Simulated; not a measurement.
A set of 12 reactions (group exchange), with CCSD(T)/CBS values in kJ/mol:

| reaction | ΔE |
| --- | --- |
| `[SiH3][SbH][Cl]` + `[OH][AlH2]` → `[OH][AlH][SbH][Cl]` + SiH₄ | -31.3 |
| `OP[SiH2][SeH]` + `[SiH3][GaH2]` → `OP[SiH2][GaH2]` + `[SiH3][SeH]` | -36.0 |
| `C=C[SiH2]O[SiH](F)F` + `SC1=CC1` → `F[SiH](F)O[SiH2]S` + `C=CC1=CC1` | -89.4 |
| `C=C(F)[SiH2][SeH]` + `C[Se]P` → `P[Se][SiH2][SeH]` + `C=C(C)F` | -97.7 |
| `C[O][Sn]([F])([F])[O]C` + `OC1NCS1` → `CC1(O)NCS1` + `C[O][Sn]([OH])([F])[F]` | -105.6 |
| `OC(=S)[SeH]` + `CC(F)F` → `CC(F)(F)[SeH]` + `OC=S` | 46.8 |
| `[BH2][SbH][SiH3]` + SiH₄ → `[SiH3][SbH][SiH3]` + BH₃ | -16.5 |
| `CB[NH][AlH2]` + `F[SiH](F)F` → `F[Si](F)(F)[AlH2]` + `CBN` | 90.0 |
| `[OH][GeH2][GeH3]` + `[GeH3][GeH3]` → `[GeH3][GeH2][GeH2][GeH3]` + H₂O | -34.8 |
| `C=CCCC` + `CCNC` → `CCCCNC` + `C=CC` | 1.8 |
| `[OH][SnH2][SeH]` + `O=CO` → `O=C(O)[SeH]` + `[OH][SnH3]` | 118.8 |
| `[CH3][Zn][S][Si](Cl)(Cl)Cl` + CH₃SH → `[CH3][Zn][CH2]S` + `S[Si](Cl)(Cl)Cl` | 150.4 |

Calculated with an electronic-structure code (gas phase, PBE0-D4/def2-TZVP geometries, no zero-point term in ΔE). CCSD(T)/CBS adds triple-zeta CCSD(T) − MP2 to the extrapolated MP2 energy (def2 sets, frozen cores). This one scheme is used for every species. DFT in def2-TZVPP. B3LYP here is the variant with VWN-RPA as its local correlation; programs differ in this. def2 core potentials past Kr. For Ga, Ge, Sb, Se, Sn outer-core shells are correlated without core-valence functions, which leaves a few kJ/mol of doubt a bond. Scalar relativity is left out up to krypton. One conformer a species, not always the lowest. Close contacts that the SMILES don't draw, and that count in the energies: Ga···O 2.19 Å in `OP[SiH2][GaH2]`; H···Al 1.95 Å in `CB[NH][AlH2]`; Cl···Zn 2.90 Å in `[CH3][Zn][S][Si](Cl)(Cl)Cl`.

(1) Give the mean, mean absolute and largest difference (level minus CCSD(T)/CBS, kJ/mol) for: PBE-D4, r2SCAN-D4, PBE0-D4, B3LYP-D4, ωB97X-V, B2PLYP, PBE, r2SCAN, B3LYP, CCSD(T)/def2-TZVPP, HF/def2-QZVPP, MP2/def2-QZVPP, HF/CBS(def2), CCSD/CBS(def2). (An estimate is asked.)

The largest T1 diagnostic in the set is 0.018, for `OC=S` (customary mark 0.02).

CCSD(T)/CBS is a level of theory with its own doubt, and the functionals carry their triple-zeta basis error, so these figures describe this set and don't rank the functionals.

## Answers

(1) The calculation gave: 
| level | mean | mean absolute | largest |
| --- | --- | --- | --- |
| PBE-D4 | -2.0 | 5.6 | -18.4 |
| r2SCAN-D4 | 0.1 | 3.5 | -14.3 |
| PBE0-D4 | -1.7 | 3.9 | -12.6 |
| B3LYP-D4 | 0.3 | 5.6 | -12.1 |
| ωB97X-V | 0.3 | 4.6 | 14.1 |
| B2PLYP | 1.6 | 5.2 | 15.7 |
| PBE | -0.9 | 7.5 | -19.7 |
| r2SCAN | 0.3 | 3.9 | -14.3 |
| B3LYP | 2.2 | 8.4 | 20.5 |
| CCSD(T)/def2-TZVPP | -0.5 | 3.5 | -11.1 |
| HF/def2-QZVPP | 7.1 | 9.8 | 35.3 |
| MP2/def2-QZVPP | -0.1 | 3.2 | 10.7 |
| HF/CBS(def2) | 7.2 | 9.9 | 35.7 |
| CCSD/CBS(def2) | 0.7 | 1.4 | 3.1 |

Wall-clock times of runs on species here (3 to 19 atoms): PBE-D4/def2-TZVPP single point (47 runs), 0.25 to 24 s each on 2 to 4 threads, plus one NVIDIA H100 GPU for 6 of the runs; r2SCAN-D4/def2-TZVPP single point (47 runs), 0.45 to 18 s each on 2 to 4 threads, plus one NVIDIA H100 GPU for 6 of the runs; MP2/def2-QZVPP single point (36 runs), 3.5 to 74 s each on 2 to 4 threads, plus one NVIDIA H100 GPU for 8 of the runs; PBE0-D4/def2-TZVP vibrational analysis (40 runs), 0.8 s to 7.7 min each on 2 to 4 threads, plus one NVIDIA H100 GPU for 5 of the runs. They ran on various AMD EPYC, Arm Neoverse and Intel Xeon processors (where recorded). Some hosts and some GPUs were shared with other jobs. The program was a development build.
